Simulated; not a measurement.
Results of a calculation; reference values are marked as such.
Question: Isoelectronic series with 17 electrons, all held in the configuration [Ne] 3s2 3p5, which need not be the ground one along the series. Code: a radial shooting solver on a logarithmic mesh with Libxc functionals. Model: scalar-relativistic Kohn-Sham, BLYP, spin-polarised, spherical densities, point nucleus; open shells are filled with parallel spins first (spin-orbit coupling, left out, can overturn this in heavy ions). Total energies (hartree) and mean radii <r> (bohr):

| ion | E (hartree) | 3p down | 3p up |
|---|---|---|---|
| Cl | -461.63719 | 1.868 | 1.834 |
| Ti5+ | -846.83644 | 0.9973 | 0.9937 |
| Co10+ | -1355.24023 | 0.7005 | 0.6992 |
| Ge15+ | -1988.48284 | 0.5422 | 0.5416 |
| Rb20+ | -2748.89076 | 0.4426 | 0.4422 |
| Mo25+ | -3639.37822 | 0.3738 | 0.3735 |
| Ag30+ | -4663.47614 | 0.3233 | 0.3231 |
| Te35+ | -5825.39943 | 0.2845 | 0.2843 |
| La40+ | -7130.1428 | 0.2537 | 0.2536 |
| Sm45+ | -8583.6083 | 0.2287 | 0.2286 |
| Ho50+ | -10192.7742 | 0.2080 | 0.2079 |
| Hf55+ | -11965.9202 | 0.1904 | 0.1904 |
| Ir60+ | -13912.9312 | 0.1754 | 0.1753 |
| Pb65+ | -16045.7173 | 0.1623 | 0.1623 |
| Fr70+ | -18378.8062 | 0.1509 | 0.1509 |
| U75+ | -20930.2054 | 0.1408 | 0.1407 |
| No85+ | -26785.9128 | 0.1236 | 0.1236 |
| Bh90+ | -30159.6881 | 0.1163 | 0.1163 |
| Cn95+ | -33900.1955 | 0.1096 | 0.1096 |
| Ts100+ | -38091.8215 | 0.1035 | 0.1035 |

Estimate the row of Bk80+.

Answer: E (hartree) -23722.7024; 3p down 0.1318; 3p up 0.1317.

Timing: 21 timed runs behind this took 0.09 to 0.12 s of wall time each (median 0.1 s), on one thread (processor not recorded).
